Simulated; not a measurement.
Values are calculated unless marked as measured or tabulated.
All-electron atom: Lr in [Rn] 5f14 7s2 7p1.

Code: a radial shooting solver on a logarithmic mesh with Libxc functionals. Model: scalar-relativistic Kohn-Sham, exchange-only PBE, spin-unpolarised, spherical densities, finite nucleus; Fermi nuclear charge, rms radius 5.95 fm (estimated from 0.836 A^(1/3) + 0.57 fm).

Energy parts (hartree):
part                   energy
total             -37485.3540
kinetic            46603.8108
electron-nucleus  -97217.9566
Hartree            13703.9884
exchange            -575.1967

Orbitals (lengths in bohr, moments of r in powers of bohr):
orbital  occ.  eigenvalue (hartree)      <r>      <r^2>
1s          2             -5650.253  0.01143  0.0001869
2s          2             -1105.638  0.04790   0.002748
2p          6             -875.8191  0.04633   0.002640
3s          2             -288.8745   0.1241    0.01768
3p          6             -226.6495   0.1312    0.02000
3d         10             -181.8794   0.1201    0.01685
4s          2             -78.25063   0.2658    0.07975
4p          6             -58.02810   0.2917    0.09658
4d         10             -40.96454   0.3012     0.1042
4f         14             -24.04428   0.2897    0.09722
5s          2             -18.33908   0.5353     0.3203
5p          6             -11.79206   0.6103     0.4181
5d         10              -5.86360   0.7019     0.5595
5f         14              -0.48834   0.9920      1.203
6s          2              -2.65368    1.173      1.539
6p          6              -1.15430    1.507      2.564
7s          2              -0.21859    3.351      12.76
7p          1              -0.05318    5.636      37.25

The highest occupied level is 7p at -1.447 eV. Summed over all electrons, <r^2> = 110.3 bohr^2, which gives a Langevin (diamagnetic) susceptibility term of -87.4 x 10^-6 cm^3/mol. For comparison, the ionisation energy in NIST's Atomic Spectra Database is 4.96 eV (measured). In exact Kohn-Sham theory the highest level is minus the ionisation energy, but local and semilocal functionals leave it too shallow, through self-interaction and a potential that decays too fast; potentials with the right tail come closer. The density falls to 0.001 e/bohr^3 at r = 5.25 bohr.

Run on one thread of a shared host, so times are rough (Intel(R) Xeon(R) Platinum 8375C CPU @ 2.90GHz): 0.18 s of CPU time, 0.18 s wall, 15 iterations on 2440 mesh points.

Beside tabulated values, note that spin-unpolarised runs miss the spin-polarisation part of the exchange energy of open shells, and scalar-relativistic runs lack spin-orbit coupling.
